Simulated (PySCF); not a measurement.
Where the electron goes

Compound: butyl propanoate, C₇H₁₄O₂.
Atom-mapped SMILES: `[CH3:1][CH2:2][CH2:3][CH2:4][O:5][C:6](=[O:7])[CH2:8][CH3:9]` (hydrogens: H10, H11, H12 on C1; H13, H14 on C2; H15, H16 on C3; H17, H18 on C4; H19, H20 on C8; H21, H22, H23 on C9)

Geometry (PBE0-D3(BJ)/def2-SVP, Å), atoms numbered from 1 in this order:
```
atom  x, y, z in Å
C1    -3.680   -0.670    0.639
C2    -2.681    0.467    0.494
C3    -1.339    0.016   -0.064
C4    -0.367    1.167   -0.225
O5     0.873    0.746   -0.788
C6     1.783    0.246    0.058
O7     1.605    0.137    1.244
C8     3.043   -0.145   -0.670
C9     4.084   -0.768    0.238
H10   -4.635   -0.320    1.059
H11   -3.292   -1.458    1.303
H12   -3.896   -1.138   -0.335
H13   -2.522    0.946    1.476
H14   -3.106    1.251   -0.158
H15   -0.888   -0.732    0.609
H16   -1.480   -0.474   -1.043
H17   -0.759    1.919   -0.926
H18   -0.178    1.649    0.747
H19    3.423    0.763   -1.168
H20    2.750   -0.820   -1.491
H21    3.710   -1.700    0.687
H22    5.003   -0.997   -0.320
H23    4.338   -0.090    1.065
```

Level of theory: TDDFT CAM-B3LYP/def2-SVPD, vertical, gas phase, core orbitals frozen in the response (PySCF 2.14.0, density-fitted response routines).

Kohn–Sham orbitals with the atoms that hold most of them (Löwdin shares over 4%, at most four atoms; ? is withheld):

| orbital | ε (eV) | atoms |
| --- | --- | --- |
| HOMO-3 | -11.00 | C2 19%, C3 15%, O5 14%, C1 12% |
| HOMO-2 | -10.66 | C2 20%, C3 19%, H13 9%, H16 8% |
| HOMO-1 | -10.00 | O5 38%, O7 19%, C3 11%, C4 10% |
| HOMO | ? | ? |
| LUMO | 1.27 | ? |
| LUMO+1 | 1.43 | C6 23%, O7 18%, C8 10%, H19 9% |
| LUMO+2 | 1.63 | C1 15%, C6 13%, O7 11%, C2 8% |

Give the leading atoms of the HOMO.

O7 (bonded to C) 63%; O5 (bonded to 2 C) 10%; C8 (bonded to 2 C and 2 H) 9%; C6 (bonded to C and 2 O) 9%. By element: oxygen 73%, carbon 18% or more.

Give the leading atoms of the LUMO.

C6 (bonded to C and 2 O) 12%; C8 (bonded to 2 C and 2 H) 10%; C9 (bonded to C and 3 H) 9%; C3 (bonded to 2 C and 2 H) 6%.

What is the HOMO energy, and the HOMO–LUMO gap?

ε(HOMO) = -9.47 eV; the gap is 10.74 eV (0.3948 hartree).

How does S1 compare with the orbital gap of 10.74 eV?

S1 is at 6.00 eV (f = 0.0007), 4.74 eV below the gap, made of HOMO→LUMO+1 (59%), HOMO→LUMO+2 (30%). Its leading pair isn't HOMO and LUMO; the energies of that pair differ by 10.90 eV. Without the coupling terms of the response equations the lowest excitation would equal the gap.

Give energy, strength and leading configuration of S2 and S4, and follow the Löwdin shares of the leading atoms from the occupied to the empty orbital.

- S2 (7.82 eV, f 0.019), HOMO→LUMO (73%): O7 63% → at most 7%, O5 10% → at most 7%, C6 9% → 12%, C8 9% → 10%
- S4 (8.44 eV, f 0.0043), HOMO-1→LUMO (70%): O5 38% → at most 7%, O7 19% → at most 7%, C6 at most 10% → 12%, C8 at most 10% → 10%

One conformer stands for the species.

The TDDFT CAM-B3LYP/def2-SVPD run behind this (23 atoms in its input) needed 9.7 min (wall time) on one thread (processor not recorded).
